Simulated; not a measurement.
Reaction: SiHCl3 (SMILES Cl[SiH](Cl)Cl) → SiHCl2 (SMILES Cl[SiH]Cl, doublet) + Cl (doublet) (the Cl-Si bond breaks)
Each species at its own B3LYP-D3(BJ)/def2-TZVP minimum.

Total energies in hartree. Radicals and triplets start from unrestricted determinants; spin-orbit coupling is neglected. Cores are frozen in correlated methods. No relativity.

```tsv
species	HF/cc-pV(T+d)Z	CCSD(T)/cc-pV(T+d)Z	HF/cc-pV(Q+d)Z	CCSD(T)/cc-pV(Q+d)Z	CCSD(T)/cc-pV(D+d)Z	CCSDT(Q)/cc-pV(D+d)Z
1: SiHCl3 (SMILES Cl[SiH](Cl)Cl)	-1668.25785	-1669.02228	-1668.27226	-1669.10726	-1668.75454	-1668.75672
2: SiHCl2 (SMILES Cl[SiH]Cl, doublet)	-1208.63833	-1209.17554	-1208.64894	-1209.23444	-1208.98875	-1208.99063
3: Cl (doublet)	-459.48556	-459.67356	-459.48916	-459.69449	-459.60403	-459.60445
```

**Question.** Work out the bond dissociation energy (enthalpy at 298 K, B3LYP-D3(BJ) rigid-rotor harmonic-oscillator terms) in kJ/mol: take Hartree-Fock from cc-pV(Q+d)Z, extrapolate the CCSD(T) correlation energy as X^-3 (X = 3, 4), and add CCSDT(Q) - CCSD(T) in cc-pV(D+d)Z. The further terms named in the bracket sum to -0.00196 hartree. 1 hartree = 2625.5 kJ/mol.

**Answer.** 
Species 1: correlation (64·(-0.83500) - 27·(-0.76443))/37 = -0.88650; step -0.00218; E1 = -1668.27226 + (-0.88650) + (-0.00218) = -1669.16094
Species 2: correlation (64·(-0.58550) - 27·(-0.53721))/37 = -0.62074; step -0.00188; E2 = -1208.64894 + (-0.62074) + (-0.00188) = -1209.27156
Species 3: correlation (64·(-0.20533) - 27·(-0.18800))/37 = -0.21798; step -0.00042; E3 = -459.48916 + (-0.21798) + (-0.00042) = -459.70756
-1·E1 +1·E2 +1·E3 -0.00196 = 0.17986 hartree = 472.2 kJ/mol.
